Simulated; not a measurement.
The numbers below are computed, except where a source is named.
All-electron atom: Pa II in [Rn] 5f2 7s2.

Level of theory: scalar-relativistic Kohn-Sham, PBE, spin-polarised, spherical densities, finite nucleus; open shells are filled with parallel spins first (spin-orbit coupling, left out, can overturn this in heavy ions); Fermi nuclear charge, rms radius 5.6995 fm (a radial shooting solver on a logarithmic mesh with Libxc functionals).

Energy parts (eV):
| part | energy |
|---|---|
| total | -739888.72 |
| kinetic | 865189.39 |
| electron-nucleus | -1867917.61 |
| Hartree | 275418.90 |
| exchange-correlation | -12579.41 |

Orbitals (lengths in bohr, moments of r in powers of bohr; <r^-3> diverges for s and p1/2):
| orbital | occ. | eigenvalue (eV) | <r> | <r^4> | <r^-3> |
|---|---|---|---|---|---|
| 1s down | 1 | -112895.7 | 0.01388 | 2.077e-07 | - |
| 1s up | 1 | -112895.7 | 0.01388 | 2.077e-07 | - |
| 2s up | 1 | -21028.83 | 0.05827 | 0.00002860 | - |
| 2s down | 1 | -21028.83 | 0.05827 | 0.00002860 | - |
| 2p up | 3 | -17548.78 | 0.05412 | 0.00002573 | 45340 |
| 2p down | 3 | -17548.78 | 0.05412 | 0.00002573 | 45340 |
| 3s up | 1 | -5294.581 | 0.1503 | 0.001010 | - |
| 3s down | 1 | -5294.428 | 0.1503 | 0.001010 | - |
| 3p up | 3 | -4325.137 | 0.1543 | 0.001194 | 10950 |
| 3p down | 3 | -4324.979 | 0.1543 | 0.001194 | 10950 |
| 3d up | 5 | -3466.775 | 0.1403 | 0.0009209 | 1229 |
| 3d down | 5 | -3466.654 | 0.1403 | 0.0009209 | 1229 |
| 4s up | 1 | -1344.255 | 0.3260 | 0.02055 | - |
| 4s down | 1 | -1344.153 | 0.3260 | 0.02056 | - |
| 4p up | 3 | -1027.223 | 0.3506 | 0.02840 | 2860 |
| 4p down | 3 | -1027.139 | 0.3506 | 0.02840 | 2860 |
| 4d up | 5 | -702.3128 | 0.3642 | 0.03592 | 291.9 |
| 4d down | 5 | -702.2224 | 0.3642 | 0.03590 | 291.8 |
| 4f up | 7 | -356.1702 | 0.3622 | 0.04256 | 64.74 |
| 4f down | 7 | -356.0237 | 0.3622 | 0.04250 | 64.74 |
| 5s up | 1 | -301.6373 | 0.6826 | 0.3803 | - |
| 5s down | 1 | -301.1150 | 0.6820 | 0.3788 | - |
| 5p up | 3 | -204.4710 | 0.7685 | 0.6281 | 662.8 |
| 5p down | 3 | -203.7486 | 0.7676 | 0.6248 | 665.4 |
| 5d up | 5 | -100.7913 | 0.9076 | 1.328 | 54.45 |
| 5d down | 5 | -99.8288 | 0.9060 | 1.321 | 54.76 |
| 6s up | 1 | -53.3937 | 1.506 | 9.155 | - |
| 6s down | 1 | -52.2510 | 1.510 | 9.291 | - |
| 6p up | 3 | -29.9794 | 1.844 | 21.65 | 108.4 |
| 6p down | 3 | -29.0580 | 1.856 | 22.38 | 106.2 |
| 5f up | 2 | -9.9800 | 1.539 | 19.73 | 4.810 |
| 7s up | 1 | -9.8314 | 3.740 | 354.4 | - |
| 7s down | 1 | -9.6084 | 3.787 | 372.7 | - |
| 5f down | 0 | -8.9334 | 1.570 | 22.83 | 4.728 |

The highest occupied level is 7s down at -9.608 eV. The electron density at the nucleus is 6.298e+06 e/bohr^3 (large components only). For comparison, the ionisation energy in NIST's Atomic Spectra Database is 11.9 eV (semi-empirical). In exact Kohn-Sham theory the highest level is minus the ionisation energy, but local and semilocal functionals leave it too shallow, through self-interaction and a potential that decays too fast; potentials with the right tail come closer. The density falls to 0.001 e/bohr^3 at r = 5.03 bohr.

Run time: the calculation behind this took 0.35 s on one thread (processor not recorded).
